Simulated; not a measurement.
Values are calculated unless marked as measured or tabulated.
Species: the nobelium ion No+. Configuration: [Rn] 5f14 7s1 (the NIST ground configuration). Level of theory: scalar-relativistic Kohn-Sham, PBE, spin-unpolarised, spherical densities, point nucleus (a radial shooting solver on a logarithmic mesh with Libxc functionals).

Radial electron density D(r) = 4 pi r^2 rho(r):

```
   r/bohr * D(r) (the largest magnitude, 207, reaches the edge; | marks zero)
 0.002839 |                            *
 0.003879 |                                  *
 0.005341 |                                       *
 0.007356 |                                        *
  0.01013 |                                     *
  0.01384 |                                  *
  0.01906 |                                     *
  0.02625 |                                               *
  0.03614 |                                                      *
  0.04938 |                                                *
    0.068 |                                           *
  0.09364 |                                                    *
    0.129 |                                              *
   0.1762 |                                  *
   0.2426 |                                        *
   0.3341 |                           *
   0.4601 |              *
   0.6286 |             *
   0.8657 |        *
    1.192 |    *
    1.642 | *
    2.243 |*
    3.089 *
    4.253 *
    5.858 *
    8.002 *
```

D(r) has 5 maxima, at r = 0.00679, 0.0361, 0.103, 0.247, 0.562 bohr, and minima at 0.0145, 0.0643, 0.179, 0.502 bohr, inside which lie 1.81, 10.72, 30.33, 63.51 electrons.

The calculation behind this took 0.22 s (wall time) on one thread (processor not recorded).
